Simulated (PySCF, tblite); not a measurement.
Isomers of C6H8F3PS, one GFN2-xTB conformer each. Single-point energies are computed at PBE0/pcSseg-1 (PySCF, gas phase, no added dispersion term), electronic only.

Question: Rank them by PBE0/pcSseg-1 energy, lowest first (kcal/mol).
A. `[CH2:1]=[CH:2][P@:3](=[S:4])([CH:5]1[CH2:6][CH2:7]1)[C:8]([F:9])([F:10])[F:11]` with C1–C2–P3–S4 110°, C2–P3–C5–C6 97°
B. `[CH3:1][P@:2](=[S:3])([C:4]([F:5])=[C:6]([F:7])[F:8])[CH:9]1[CH2:10][CH2:11]1` with C1–P2–C4–F5 125°, C1–P2–C9–C10 -95°
C. `[CH2:1]=[CH:2][C@@H:3]1[C@H:4]([C:5]([F:6])([F:7])[F:8])[CH2:9][P@@H:10]1=[S:11]` with C1–C2–C3–C4 -124°, C2–C3–C4–C5 32°, C3–C4–C9–P10 -20°, C4–C9–P10–S11 141°, C2–C3–P10–C9 100°
D. `[CH3:1][P@:2]1(=[S:3])[CH2:4][CH:5]=[C:6]([C:7]([F:8])([F:9])[F:10])[CH2:11]1` with C1–P2–C4–C5 -83°, P2–C4–C5–C6 -17°, C5–C6–C11–P2 17°, C1–P2–C11–C6 83°
E. `[CH3:1][CH:2]([CH3:3])[P@@:4]1(=[S:5])[CH:6]=[C:7]1[C:8]([F:9])([F:10])[F:11]` with C1–C2–P4–S5 61°
F. `[F:1][C:2]([F:3])=[C:4]([F:5])[P:6]1[CH2:7][CH2:8][S:9][CH2:10][CH2:11]1` with C2–C4–P6–C7 65°, C4–P6–C7–C8 163°, P6–C7–C8–S9 -72°, C7–C8–S9–C10 63°, C8–S9–C10–C11 -62°

Answer: D (0.0), C (30.3), A (41.9), E (49.6), B (55.0), F (55.7).

Neighbours under 2.5 kcal/mol apart (C[P@](=S)(C(F)=C(F)F)C1CC1 and FC(F)=C(F)P1CCSCC1) can change places with a better method, another conformer or zero-point energy. GFN2-xTB itself gives, in the same order: 0.0, 21.8, 35.5, 54.0, 38.4, 39.9. Both levels put the same isomer lowest; measured from each level's own lowest isomer, the values differ by up to 16.6 kcal/mol (C[P@](=S)(C(F)=C(F)F)C1CC1: 38.4 against 55.0).

Which frontier levels, dipoles and rotational constants go with these structures?

| SMILES | HOMO (eV, PBE0/pcSseg-1) | LUMO (eV) | dipole (D) | A, B, C (MHz) |
| --- | --- | --- | --- | --- |
| C[P@]1(=S)CC=C(C(F)(F)F)C1 | -6.76 | -1.08 | 3.20 | 1812, 429.6, 421.9 |
| C=C[C@@H]1[C@H](C(F)(F)F)C[P@@H]1=S | -7.03 | -0.43 | 3.00 | 1442, 542.4, 454.4 |
| C=C[P@](=S)(C1CC1)C(F)(F)F | -6.99 | -1.24 | 4.47 | 966.9, 728.0, 688.7 |
| CC(C)[P@@]1(=S)C=C1C(F)(F)F | -6.93 | -1.66 | 4.24 | 1096, 590.1, 485.7 |
| C[P@](=S)(C(F)=C(F)F)C1CC1 | -6.92 | -0.51 | 4.18 | 1130, 621.9, 531.3 |
| FC(F)=C(F)P1CCSCC1 | -6.59 | -0.16 | 0.89 | 1734, 461.6, 399.4 |

What happens when harmonic zero-point energies from GFN2-xTB frequencies are added?

```
                             SMILES  ZPE (kcal/mol)  electronic (kcal/mol)  with ZPE (kcal/mol)
         C[P@]1(=S)CC=C(C(F)(F)F)C1            80.6                    0.0                  0.0
C=C[C@@H]1[C@H](C(F)(F)F)C[P@@H]1=S            80.4                   30.3                 30.1
         C=C[P@](=S)(C1CC1)C(F)(F)F            80.3                   41.9                 41.6
        CC(C)[P@@]1(=S)C=C1C(F)(F)F            80.6                   49.6                 49.6
         C[P@](=S)(C(F)=C(F)F)C1CC1            80.4                   55.0                 54.9
                 FC(F)=C(F)P1CCSCC1            81.5                   55.7                 56.7
```

The zero-point energies span 1.2 kcal/mol. The order is unchanged.

Wall-clock times with 19 atoms in the input, where recorded: PBE0/pcSseg-1 NMR shielding in PySCF (6 runs), 49 s to 2.7 min each. They ran on one thread of Arm Neoverse V1 or Arm Neoverse V2 (where recorded). Some hosts were shared with other jobs, which can slow a run.
